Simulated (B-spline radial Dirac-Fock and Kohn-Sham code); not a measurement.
## Lr⁵²⁺: scattering cross sections and density moments

System: the Lr⁵²⁺ ion, [Kr] 4d10 4f5.

The computed values come from a radial finite-basis atomic code: relativistic Hartree-Fock (Dirac-Fock) wave functions, averaged over the configuration.

- Sum of ⟨r⟩: 8.805 bohr
- Sum of ⟨r²⟩: 2.253 bohr²
- Sum of ⟨1/r⟩: 884.04 per bohr
- Langevin diamagnetic susceptibility: -1.78 × 10⁻⁶ cm³/mol
- Lamb shielding (α²/3)Σ⟨1/r⟩: 15690 ppm

Coherent scattering is the Thomson cross section weighted by f₀², without anomalous dispersion; incoherent scattering is Klein-Nishina weighted by S. The Lamb formula is the non-relativistic shielding expression. Electron correlation is left out. A dash stands where the photon energy is too low for the impulse approximation behind that column.

```
hν (keV)  coherent (b)  incoherent (b)  incoherent per electron (b)
       1          1727               –                            –
  8.0478          1519               –                            –
      10          1422               –                            –
 17.4793          1034               –                            –
      30         597.2           9.267                        0.182
     100         112.2           17.07                        0.335
     200         35.56           17.25                        0.338
     500         6.912           13.83                        0.271
```

Incoherent scattering overtakes coherent scattering between 200 and 500 keV.
